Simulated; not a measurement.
`C[CH2][GeH]([F])[Cl]` + `N[Si](O)(F)Cl` → `CN[Si](O)(F)Cl` + `[CH3][GeH]([F])[Cl]`  (substitution at a C–C bond)

Program: an electronic-structure code. Geometries: PBE0-D4/def2-TZVP. ΔE: electronic, gas phase. CBS: MP2 limit from def2 TZ/QZ plus the TZ coupled-cluster correction, frozen cores. DFT in def2-TZVPP. B3LYP here is the variant with VWN-RPA as its local correlation; programs differ in this. For Ge outer-core shells are correlated without core-valence functions, which leaves a few kJ/mol of doubt a bond. Scalar relativity is left out up to krypton. One conformer a species, not always the lowest.

```tsv
level	ΔE (kJ/mol)	difference from CCSD(T)/CBS
PBE-D4	29.5	-4.2
r2SCAN-D4	30.6	-3.1
PBE0-D4	30.2	-3.5
B3LYP-D4	27.7	-6.0
ωB97X-V	28.9	-4.8
ωB97M-V	30.7	-3.0
B2PLYP	29.8	-3.9
PBE	29.7	-4.0
r2SCAN	30.8	-2.9
PBE0	30.5	-3.2
B3LYP	27.9	-5.8
HF/def2-TZVPP	26.5	-7.2
MP2/def2-TZVPP	33.9	0.2
SCS-MP2/def2-TZVPP	31.3	-2.4
CCSD/def2-TZVPP	31.0	-2.7
CCSD(T)/def2-TZVPP	31.3	-2.4
HF/def2-QZVPP	26.1	-7.6
MP2/def2-QZVPP	35.2	1.5
SCS-MP2/def2-QZVPP	32.5	-1.2
HF/CBS(def2)	26.1	-7.6
MP2/CBS(def2)	36.4	2.7
CCSD/CBS(def2)	33.4	-0.3
CCSD(T)/CBS	33.7	0
```

Largest T1 diagnostic among the species: 0.011.

In def2-TZVPP, CCSD(T) changes the Hartree–Fock value by +4.8 kJ/mol (the triples alone add +0.3 kJ/mol) and MP2 changes it by +7.4 kJ/mol.

CCSD(T)/CBS has its own doubt, a few kJ/mol and more with outer-core shells, so smaller differences from it don't rank the levels.

Wall times of runs on species here (8 to 11 atoms): PBE-D4/def2-TZVPP single point (4 runs), 2.5 to 4.2 s each on 2 to 4 threads; CCSD(T)/def2-TZVPP single point (4 runs), 4.4 s to 4.9 min each on 2 to 4 threads, plus one NVIDIA H100 GPU for one of the runs. They ran on various AMD EPYC and Arm Neoverse processors (where recorded). Some hosts and some GPUs were shared with other jobs. The program was a development build.
